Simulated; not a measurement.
[Mn(CN)(H2O)5]3+ (CH₁₀MnNO₅³⁺). Charge 3, multiplicity 4. Geometry PBE-D4/def2-SVP; atoms count from 1.

Cartesian coordinates in Å:
```
Mn -0.0191 -0.0070 0.1245
C -0.3278 -0.0876 1.9668
N -0.5288 -0.1361 3.1439
O 0.3152 0.0877 -1.9098
H 0.8512 0.7683 -2.3889
H -0.0300 -0.5377 -2.5952
O -1.6050 1.0944 -0.1156
H -2.2330 1.4059 0.5885
H -1.9083 1.4316 -0.9987
O 1.5743 -1.1064 0.3189
H 1.9435 -1.4847 1.1602
H 2.1536 -1.3728 -0.4423
O -1.0886 -1.6243 -0.2330
H -2.0772 -1.6246 -0.1356
H -0.7766 -2.5250 0.0471
O 1.0869 1.6189 0.2728
H 1.9838 1.5997 0.6998
H 0.6857 2.4997 0.4968
```

The charge 3 quartet is spin-contaminated (final ⟨S²⟩ up to 3.90, 3.75 for a pure state).

Estimate the Mulliken populations from the PBE0/def2-TZVP orbitals of the program.


```csv
atom,charge (e),spin (α − β),d electrons
Mn1,0.67,3.15,5.10
C2,-0.10,-0.38,–
N3,0.21,0.31,–
O4,-0.54,0.02,–
H5,0.45,0.00,–
H6,0.45,0.00,–
O7,-0.48,-0.01,–
H8,0.47,0.00,–
H9,0.46,0.00,–
O10,-0.48,-0.01,–
H11,0.47,0.00,–
H12,0.46,0.00,–
O13,-0.43,-0.04,–
H14,0.46,0.00,–
H15,0.46,0.00,–
O16,-0.43,-0.04,–
H17,0.46,0.00,–
H18,0.46,0.00,–
```
Mulliken values depend strongly on the basis.

Where does the spin sit?

Summed by element: Mn 3.15, C -0.38, N 0.31, O -0.08, H 0.00, of 3 unpaired in all. Largest on single atoms: Mn1 3.15, C2 -0.38, N3 0.31.

And the Mayer bond orders between heavy atoms (over 0.3)?

Mn1–C2 0.96 (1.87 Å); Mn1–O4 0.49 (2.06 Å); Mn1–O7 0.70 (1.95 Å); Mn1–O10 0.70 (1.95 Å); Mn1–O13 0.70 (1.97 Å); Mn1–O16 0.70 (1.97 Å); C2–N3 2.67 (1.20 Å).
